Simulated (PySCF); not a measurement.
H₂CdS₂ (SMILES [SH][Cd][SH]), singlet, geometry from GFN2-xTB (such geometries of metal compounds can be far from the true shape) (core potentials on Cd).

The PySCF input:
```python
from pyscf import gto, scf, dft

mol = gto.Mole()
mol.atom = '''
    Cd    0.07629878   -0.30266781   -0.27343603
    S     0.14826974    1.94359821   -1.12437053
    H     0.44234152    1.67704270   -2.38905359
    S    -0.38710333   -0.99617498    1.98029125
    H    -0.28334568   -2.30775948    1.81925169
'''
mol.basis = 'def2-sv(p)'
mol.ecp = {'Cd': 'def2-sv(p)'}
mol.verbose = 4
mol.max_memory = 1800
mol.build()

mf = dft.RKS(mol)
mf.xc = 'r2scan'
mf = mf.density_fit(auxbasis='def2-universal-jkfit')
mf.kernel()
```

Task: Estimate the number of basis functions that DF-R2SCAN/def2-SV(P) (PySCF) returns for this input.

Result: 64

Task: What Mulliken (on the basis functions themselves) charges in atom order does DF-R2SCAN/def2-SV(P) give?

Result: Cd1 0.49, S2 -0.42, H3 0.18, S4 -0.42, H5 0.18

Task: Predict the HOMO energy from DF-R2SCAN/def2-SV(P).

Result: -5.91 eV

Task: Predict the nuclear repulsion energy from DF-R2SCAN/def2-SV(P).

Result: 195.7464 Eh

Task: Estimate the HOMO-LUMO gap that DF-R2SCAN/def2-SV(P) returns for this input.

Result: 2.47 eV

Task: Roughly what does it cost on one core?

Result: around 12 core-seconds (rough).
